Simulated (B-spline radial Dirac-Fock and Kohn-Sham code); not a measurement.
Binding energies of Rf¹²⁺

System: rutherfordium as Rf¹²⁺, 1s2 2s2 2p6 3s2 3p6 3d10 4s2 4p6 4d10 4f14 5s2 5p6 5d10 5f6 6s2 6p6 (tabulated as the ground configuration, which this calculation does not bear out); nuclear rms radius 5.9532 fm (A = 267).

Method: Dirac-Fock energy differences between relaxed states, corrected for Breit and QED terms. Computed with an atomic code on a B-spline grid. The model has no electron correlation. Energies are counted from the vacuum level.

All terms are in eV, carry their sign (relaxation lowers the binding energy) and add up to the binding energy; ⟨r⟩ is the mean radius of the orbital in the initial state.

| subshell | −ε (Koopmans) | relaxation | Breit | self-energy | vacuum polarisation | binding energy | ⟨r⟩ (bohr) |
| --- | --- | --- | --- | --- | --- | --- | --- |
| 1s | 158310.4 | -113.06 | -745.06 | -574.81 | 175.07 | 157052.6 | 0.011 |
| 2s | 31471.2 | -65.06 | -99.31 | -103.10 | 31.09 | 31234.8 | 0.046 |
| 2p1/2 | 30477.3 | -72.11 | -165.00 | -16.51 | 5.80 | 30229.5 | 0.037 |
| 2p3/2 | 23280.9 | -62.80 | -78.06 | -9.53 | -0.85 | 23129.6 | 0.049 |
| 3s | 8526.7 | -35.28 | -20.78 | -24.13 | 7.43 | 8453.9 | 0.121 |
| 3p1/2 | 8067.7 | -37.30 | -34.70 | -4.52 | 1.54 | 7992.7 | 0.113 |
| 3p3/2 | 6343.2 | -32.27 | -15.37 | -2.67 | -0.28 | 6292.6 | 0.134 |
| 3d3/2 | 5639.6 | -36.50 | -14.52 | 1.37 | -0.31 | 5589.6 | 0.115 |
| 3d5/2 | 5321.4 | -34.96 | -9.67 | 0.61 | -0.29 | 5277.1 | 0.121 |
| 4s | 2553.2 | -15.21 | -5.17 | -6.71 | 2.09 | 2528.2 | 0.261 |
| 4p1/2 | 2336.3 | -15.56 | -8.75 | -1.12 | 0.42 | 2311.3 | 0.258 |
| 4p3/2 | 1854.1 | -13.04 | -3.29 | -0.63 | -0.10 | 1837.0 | 0.296 |
| 4d3/2 | 1515.8 | -13.61 | -2.72 | 0.45 | -0.11 | 1499.8 | 0.289 |
| 4d5/2 | 1431.9 | -12.92 | -1.48 | 0.25 | -0.10 | 1417.6 | 0.300 |
| 4f5/2 | 986.8 | -14.31 | -0.36 | 0.44 | -0.08 | 972.5 | 0.282 |
| 4f7/2 | 963.2 | -13.94 | 0.20 | 0.35 | -0.08 | 949.8 | 0.287 |
| 5s | 803.9 | -5.03 | -1.31 | -1.85 | 0.58 | 796.3 | 0.525 |
| 5p1/2 | 708.8 | -4.86 | -2.19 | -0.25 | 0.10 | 701.6 | 0.537 |
| 5p3/2 | 577.2 | -3.75 | -0.69 | -0.12 | -0.04 | 572.6 | 0.612 |
| 5d3/2 | 433.3 | -3.37 | -0.45 | 0.15 | -0.04 | 429.6 | 0.654 |
| 5d5/2 | 412.9 | -3.10 | -0.16 | 0.10 | -0.03 | 409.7 | 0.677 |
| 5f | 248.3 | -2.21 | 0.16 | 0.11 | -0.02 | 246.3 | 0.795 |
| 6s | 294.3 | -0.80 | -0.35 | -0.51 | 0.16 | 292.8 | 1.036 |
| 6p1/2 | 255.8 | -0.77 | -0.55 | -0.06 | 0.03 | 254.4 | 1.089 |
| 6p3/2 | 220.8 | -0.50 | -0.16 | -0.02 | -0.01 | 220.1 | 1.231 |

For the deepest level, K (1s), the Breit terms make up -0.474 % of the binding energy, QED -0.255 % and orbital relaxation -0.072 %.

Going to the tabulated ground configuration of the next ion removes an electron from O6,7 (5f), computed at 246.3 eV. NIST lists 244 ± 3 eV as the ionisation energy of this species (theoretical), -2.35 eV from the computed value, within the stated uncertainty.
